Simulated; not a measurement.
Values are calculated unless marked as measured or tabulated.
The manganese ion Mn2+, 23 electrons, occupied as [Ar] 3d5 (the NIST ground configuration). Code: a radial shooting solver on a logarithmic mesh with Libxc functionals. Model: non-relativistic Kohn-Sham, B86b exchange with PBE correlation, spin-unpolarised, spherical densities, point nucleus.

Normalised radial functions P(r) = r R(r), r in bohr:

```
   r/bohr * 2p, o 3d (the largest magnitude, 1.94, reaches the edge; | marks zero, & curves that meet)
 0.008871 o*
  0.01164 o *
  0.01528 o  *
  0.02006 o   *
  0.02612 o      *
  0.03429 o         *
    0.045 o               *
  0.05907 o                      *
  0.07754 |o                              *
   0.1018 | o                                      *
   0.1336 |  o                                              *
   0.1739 |    o                                                 *
   0.2283 |        o                                            *
   0.2997 |            o                               *
   0.3934 |                 o            *
   0.5163 |                *     o
   0.6777 |      *                  o
   0.8825 | *                      o
    1.158 *                     o
     1.52 *                o
    1.996 *           o
     2.62 *      o
    3.438 *  o
    4.477 *o
    5.877 &
    7.714 &
    10.12 &
```

2p: eigenvalue -645.81 eV, 0 radial nodes, <r> = 0.248 bohr, 90 % of the charge inside 0.407 bohr. 3d: eigenvalue -24.501 eV, 0 radial nodes, <r> = 1.14 bohr, 90 % of the charge inside 1.97 bohr.

Time and hardware: the calculation behind this needed 0.11 s (wall time) on one thread (processor not recorded).
